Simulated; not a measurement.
`NC[CH2][ZnH]` + H₂ → `C[CH2][ZnH]` + NH₃ at 700 K and 1 bar (hydrogenolysis of a C–N bond).

Isolated molecules relaxed with PBE0-D4/def2-TZVP; ΔE leaves out vibrations. CCSD(T)/CBS adds triple-zeta CCSD(T) − MP2 to the extrapolated MP2 energy (def2 sets, frozen cores). This one scheme is used for every species. Scalar relativity is left out up to krypton. One conformer a species, not always the lowest. Close contacts that the SMILES don't draw, and that count in the energies: Zn···N 2.48 Å in `NC[CH2][ZnH]`.

```csv
species,CCSD(T)/CBS energy (Eh),H − E (kJ/mol),S (J/(mol·K))
`NC[CH2][ZnH]`,-1913.37699,304.0,429.8
H₂,-1.17544,46.8,155.3
`C[CH2][ZnH]`,-1858.07157,243.2,385.1
NH₃,-56.50880,116.9,226.5
```

H − E and S are ideal-gas, rigid-rotor, harmonic terms from PBE0-D4/def2-TZVP, for one conformer and one mirror image of each species. For small species the MP2-based limit differs from directly extrapolated CCSD(T) by up to some mEh (0.8 for H₂); such offsets cancel only in part. 1 Eh = 2625.50 kJ/mol, R = 8.31446 J/(mol·K).

Question: By hand: ΔE, ΔH, ΔS and ΔG.

Answer: ΔE = (-1858.07157) + (-56.50880) − (-1913.37699) − (-1.17544) = -0.02794 Eh = -73.4 kJ/mol. Δ(H − E) = 243.2 + 116.9 − 304.0 − 46.8 = 9.3, so ΔH = -64.1 kJ/mol. ΔS = 385.1 + 226.5 − 429.8 − 155.3 = 26.5 J/(mol·K). ΔG = -64.1 − 700 × (26.5)/1000 = -82.6 kJ/mol.

Question: By hand: the equilibrium constant, and the temperature at which ΔG would vanish if ΔH and ΔS stayed fixed.

Answer: log₁₀ K = −ΔG/(RT ln 10) = 6.2. ΔH and −TΔS have one sign here, so there is no such temperature.

ΔH outweighs TΔS. A doubt of 5 kJ/mol in ΔE shifts log₁₀ K by 0.4 here. Other conformers and mirror images would add mixing entropy, several J/(mol·K) or more a flexible species. These are equilibria of isolated gas molecules and say nothing of rates. Largest T1 diagnostic: 0.013 (customary marks: 0.02 for closed shells, 0.045 for open ones).

Wall-clock times of runs on species here (2 to 11 atoms): PBE0-D4/def2-TZVP relaxation (4 runs), 0.15 to 35 s each; PBE0-D4/def2-TZVP vibrational analysis (4 runs), 0.15 s to 2.6 min each. They ran on 2 to 4 threads of various AMD EPYC and Arm Neoverse processors (where recorded). Some hosts were shared, so the times are rough. The program was a development build.
